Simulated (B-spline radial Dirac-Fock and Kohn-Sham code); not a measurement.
Model: Dirac-Fock (average of configuration) total-energy differences with a finite nucleus, the Breit interaction including its frequency dependence, and self-energy and vacuum-polarisation corrections. Program: a radial finite-basis atomic code. Free neutral atoms.

Problem. Order these X-ray lines by photon energy, lowest first.
A. Ir Kβ2''
B. U Kβ2'
C. At Kβ2'
D. Dy Kβ3
E. Tl Kβ1
F. Rn Kβ2''

Solution. D (51940.5 eV), A (75522.8 eV), E (82563.6 eV), C (94960.8 eV), F (97436.8 eV), B (114540.7 eV).

Values without a named source are computed, but for edge energies of neutral atoms, which are taken from tables.
